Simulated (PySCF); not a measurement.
B(H)3(HNMe2) (C2H10BN), SMILES B.CNC (of its parts, which are bonded in the computed structure), neutral, multiplicity 1.

Coordinates come from a PBE-D3(BJ)/def2-SVP optimisation. The isomer is the one that the SMILES or the coordinates give; other isomers of the formula were not compared.

The numbers are results of TDA-PBE0/def2-SVPD in PySCF, not measurements.

Vertical excitations. The molecule is in vacuum. State labels are in the subgroup Cs.

Computed UV-visible absorptions:
```
state  symmetry  energy (eV)  λ (nm)      f          main pairs
-----  --------  -----------  ------  -----  ------------------
S1           A"         6.68     186  0.020      HOMO→LUMO 97 %
S2           A'         6.75     184  0.020    HOMO−1→LUMO 97 %
S3           A"         7.82     158  0.015    HOMO→LUMO+1 94 %
S4           A'         7.87     158  0.007  HOMO−1→LUMO+1 93 %
S5           A"         8.08     153  0.001  HOMO−1→LUMO+2 98 %
S6           A'         8.10     153  0.019    HOMO→LUMO+2 92 %
S7           A"         8.20     151  0.053    HOMO→LUMO+3 96 %
S8           A'         8.23     151  0.069  HOMO−1→LUMO+3 92 %
S9           A'         8.30     149  0.007    HOMO−2→LUMO 90 %
S10          A"         8.59     144  0.003    HOMO→LUMO+4 96 %
T1           A"         6.56     189      0      HOMO→LUMO 94 %
T2           A'         6.61     188      0    HOMO−1→LUMO 94 %
T3           A'         7.75     160      0  HOMO−1→LUMO+1 85 %
T4           A"         7.76     160      0    HOMO→LUMO+1 88 %
```
Triplets are in the Tamm–Dancoff approximation.
